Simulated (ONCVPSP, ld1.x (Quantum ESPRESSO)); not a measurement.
Pseudopotentials across the periodic table

Generated with ld1.x 7.5 (TM, RRKJ, ultrasoft, PAW), atompaw 4.2 or ONCVPSP 4.0.1. The cutoff is in Ry: for ld1.x and atompaw files where the sum of valence levels is converged to 10 mRy in a Bessel basis, for ONCV files where the hardest occupied wave has 1 mHa per electron of residual kinetic energy. The error is the largest all-electron minus pseudo excitation energy over each file’s own test configurations (ionisations up to +4, promotions, holes and added fractions of an electron), all of which were solved. The labels leave out finer settings (local radius, basis sizes, second energies), which also bear on the numbers. Spin-polarised tests are not counted. The rows are a selection from randomly drawn settings: files with unsolved tests, undetermined cutoffs or missed reference levels are left out.

A true bound ghost makes a file unfit for plane-wave use even where its test errors are small: the radial tests pick states by their node count and pass the ghost by.

```tsv
element	potential	cutoff (Ry)	largest error (meV)	bound ghosts
Ge	PAW, PBE, scalar-relativistic, rc 1.90/2.00/1.70 (spd), local smoothed, core correction yes, reference 4s2 4p1.75	8	-316	d
Rb	ONCV, BLYP, scalar-relativistic, rc 2.50/1.90/1.85 (spd), local smoothed, core correction no, reference 4s2 4p6 5s0.75, qcut 3.9/7.5/4.4, projectors 2/3/3	37	+16	d
Xe	ONCV, Wu-Cohen, scalar-relativistic, rc 1.10/1.15/1.05 (spd), local smoothed, core correction yes, reference 4s2 4p6 4d10 5s2 5p6, qcut 11.5/9.7/16.1, projectors 2/3/1	133	-150	p
Pt	ONCV, PBE, scalar-relativistic, rc 1.00/1.20/2.25 (spd), local smoothed, core correction yes, reference 5s2 5p6 5d8, qcut 6.4/6.3/6.3, projectors 2/2/2	228	+8.5	s, p
Pa	ONCV, PBE, scalar-relativistic, rc 2.30/2.80/4.00/1.80 (spdf), local smoothed, core correction yes, reference 5f1.5 6s2 6p6 6d1.5 7s2, qcut 3.9/3.9/3.6/10.2, projectors 2/2/1/3	75	-55	none
Pu	ONCV, LDA (Perdew-Zunger), scalar-relativistic, rc 3.45/2.80/3.30/1.45 (spdf), local smoothed, core correction yes, reference 5f6 6p6 7s1 7p1, qcut 1.9/6.2/3.5/11.5, projectors 3/2/1/2	102	-27	s, p
```

Question: Fill in the row for O: ONCV, PBE, scalar-relativistic, rc 0.90/2.10/2.15 (spd), local smoothed, core correction no, reference 2s2 2p4, qcut 7.6/6.2/5.1, projectors 3/3/2.

Answer: cutoff 197 Ry, largest error +3537 meV, bound ghosts: s.

Run times: 7 timed runs behind this took 4.7 to 14 s of wall time each (median 6.6 s), on one thread (processor not recorded).
